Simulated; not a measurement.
The structure below was handed to an optimiser as a first guess. [B4]+, start arrangement: centred triangle.

```xyz
4

B      0.0000     0.0000     0.0000
B      1.6809     0.0000     0.0000
B     -0.8404     1.4557     0.0000
B     -0.8404    -1.4557     0.0000
```
Charge +1, spin multiplicity 2.

### Question
Where does a relaxation with CAM-B3LYP/def2-TZVP, unrestricted take it?

### Answer
After 4 energy evaluations the energy has fallen by 10.8 kcal/mol and the network of the start is kept, and the end is planar, 3 bonds (3 B with 1 neighbour, 1 B with 3 neighbours). The end point (D3h): minimum.

Final geometry:
```xyz
4

B     -0.0008    -0.0014     0.0000
B      1.5541     0.0000     0.0000
B     -0.7770     1.3459     0.0000
B     -0.7762    -1.3445     0.0000
```

Another start of this set ends 52.7 kcal/mol lower at this level (planar, 4 bonds (4 B with 2 neighbours); D4h). <S²> is 1.77 against 0.75 for a pure state, so the energy is that of a mixture of spin states. The multiplicity was held at 2; other spin states were not compared, and one may lie lower. Bonds are judged by distance (1.2 times the sum of covalent radii, 1.32 for bridging hydrogen, 1.5 where pieces are held stiffly; atoms across a flat four-ring of two O, N, S or halogen bridges, and doubly bridged s-block atoms, are not joined).
